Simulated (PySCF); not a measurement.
Intended: CF4, charge +1, doublet, at a GFN2-xTB geometry (a state made from the parent by changing its charge; the spin is typed, not shown lowest), DF-MP2/def2-SVP (PySCF).

Input for PySCF:
```python
from pyscf import gto, scf, mp

mol = gto.M(
    atom='''
F     0.02137483   -1.05306722   -0.80331463
C     0.00000000   -0.00000000   -0.00000000
F    -0.20172491    1.12121488   -0.67594829
F    -0.99596699   -0.07435725    0.87019687
F     1.17631706    0.00620959    0.60906605
''',
    basis='def2-svp',
    charge=1,
    spin=1,
    verbose=3,
)

mf = scf.UHF(mol)
mf = mf.density_fit(auxbasis='def2-universal-jkfit')
mf.kernel()

pt = mp.MP2(mf, frozen=5)
pt.kernel()
print('E(MP2) = %.10f' % pt.e_corr)
```

What the program printed (banner, timings and long lists left out):

```
converged SCF energy = -434.686444719355  <S^2> = 0.79670786  2S+1 = 2.0461748
E(DFUMP2) = -435.543052318862  E_corr = -0.856607599507134
E(SCS-DFUMP2) = -435.504105495873  E_corr = -0.817660776518151
E(MP2) = -0.8566075995
```

**Question.** Why isn't this the intended calculation, and what should change?

**Answer.** pt.e_corr was printed as the total energy. The run ends without an error and prints the correlation energy, -0.85661 Eh, under the name of the total, which is -435.54305 Eh. Mend: pt.e_tot.
```diff
 pt.kernel()
-print('E(MP2) = %.10f' % pt.e_corr)
+print('E(MP2) = %.10f' % pt.e_tot)
```
